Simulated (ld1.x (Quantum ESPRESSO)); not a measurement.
Values are calculated unless marked as measured or tabulated.
# Pseudopotentials across the periodic table

Generated with ld1.x 7.5 (TM, RRKJ, ultrasoft, PAW), atompaw 4.2 or ONCVPSP 4.0.1. The cutoff is in Ry: for ld1.x and atompaw files where the sum of valence levels is converged to 10 mRy in a Bessel basis, for ONCV files where the hardest occupied wave has 1 mHa per electron of residual kinetic energy. The error is the largest all-electron minus pseudo excitation energy over each file’s own four to seven test configurations (ionisations up to +4, promotions, holes and added fractions of an electron), all of which were solved. The labels leave out finer settings (local radius, basis sizes, second energies), which also bear on the numbers. Spin-polarised tests are not counted. The rows are a selection from randomly drawn settings: files with unsolved tests, undetermined cutoffs or missed reference levels are left out.

```csv
element,potential,cutoff (Ry),largest error (meV),bound ghosts
O,"RRKJ, PBEsol, scalar-relativistic, rc 0.95/1.10/1.00 (spd), local s, core correction yes, reference 2s2 2p4",100,+882,none
F,"PAW, LDA (PZ), non-relativistic, rc 0.65/1.35 (sp), local smoothed, core correction yes, reference 2s2 2p4.5",80,-56,none
P,"TM, LDA (PZ), scalar-relativistic, rc 1.35/1.35 (sp), local smoothed, core correction yes, reference 3s2 3p3",50,+236,none
V,"RRKJ, LDA (PZ), fully relativistic, rc 1.35/1.65/2.40 (spd), local d, core correction yes, reference 3s2 3p6 3d3 4s0 4p0",55,+1127,none
At,"TM, PBE, scalar-relativistic, rc 1.50/2.30 (sp), local p, core correction no, reference 6s2 6p5",55,-79,none
```

(1) Fill in the row for Cu: TM, PBEsol, fully relativistic, rc 1.90/1.10/1.10 (spd), local s, core correction yes, reference 3p6 3d8 4s0 4p0.

Answers

(1) cutoff 200 Ry, largest error -1123 meV, bound ghosts: none.

Timing: 6 timed runs behind this took 1 to 2.3 s of wall time each (median 1.7 s), on one thread (processor not recorded).
